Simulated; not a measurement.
Results of a calculation; reference values are marked as such.
Species: the actinium ion Ac17+. Configuration: [Xe] 4f14 5d3 6s1 (not the ground configuration). Code: a radial shooting solver on a logarithmic mesh with Libxc functionals. Model: scalar-relativistic Kohn-Sham, LDA (Slater exchange, Perdew-Zunger correlation), spin-polarised, spherical densities, point nucleus; open shells are filled with parallel spins first (spin-orbit coupling, left out, can overturn this in heavy ions).

Radial electron density D(r) = 4 pi r^2 rho(r):

r (bohr)  D(r) (e/bohr)  spin D(r)
0.001983          44.31     0.0146
0.002624          60.35     0.0192
0.003472          79.17     0.0238
0.004593          98.93     0.0273
0.006078          116.1     0.0276
0.008042          126.1     0.0226
0.01064           125.7     0.0122
0.01408           117.4    0.00172
0.01863           112.1    0.00519
0.02465           124.1     0.0419
0.03261           153.1      0.124
0.04315           172.8      0.256
0.05709           158.3      0.462
0.07554           136.1      0.752
0.09995           150.8      0.856
0.1322            163.3      0.345
0.175             121.8     0.0230
0.2315            99.21       1.20
0.3063            115.3       1.67
0.4053            86.48      0.218
0.5363            43.76       1.47
0.7096            27.53       4.55
0.9388            14.18       4.71
1.242             4.287       2.72
1.644            0.8172      0.743
2.175           0.06014     0.0594
2.877         0.0008801   0.000879

D(r) has 4 maxima, at r = 0.00914, 0.0442, 0.124, 0.309 bohr, and minima at 0.0182, 0.0786, 0.221 bohr, inside which lie 1.85, 10.88, 30.13 electrons.

The run behind this took 0.38 s on one thread (processor not recorded).
